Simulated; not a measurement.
Exchange energies: the exact (Fock) value of the Kohn-Sham orbitals and density-functional approximations, as 100 (|E| - |E exact|)/|E exact|, negative where the magnitude is too small. Species: Ba [Xe] 6s2; Ca+ [Ar] 4s1; Re [Xe] 4f14 5d5 6s2; Rg [Rn] 5f14 6d10 7s1; C5+ 1s1. All-electron calculation, non-relativistic Kohn-Sham, PBE, spin-polarised, spherical densities, point nucleus. Program: a radial shooting solver on a logarithmic mesh with Libxc functionals. Every spin shell is full or empty, so the densities are truly spherical. Functionals are evaluated on that one density, not self-consistently.

functional             Ba       Ca+        Re        Rg       C5+
exact (hartree)  -189.055  -35.0803  -309.923  -586.915  -1.86876
LDA                 -4.65     -7.39     -3.81     -3.29    -14.20
B88                 +0.02     0.00     +0.18     +0.02     -0.81
PBEsol              -2.18     -3.28     -1.74     -1.60     -6.28
RPBE                -0.25     -0.05     -0.11     -0.26     -0.34
PW86                -0.23     +0.41     -0.25     -0.52     -0.28
G96                 +0.36     +0.12     +0.57     +0.45     -0.36
TPSS                -0.33     +0.16     -0.31     -0.52     +0.04
r2SCAN              -0.14     -0.01     -0.09     -0.27     +0.04
Tao-Mo              -0.83     -0.24     -0.73     -0.84     +0.05
MVS                 +0.04     -0.20     +0.14     +0.01     +0.04

Time and hardware: 5 timed runs behind this took 0.05 to 0.37 s of wall time each (median 0.26 s), on one thread (processor not recorded).
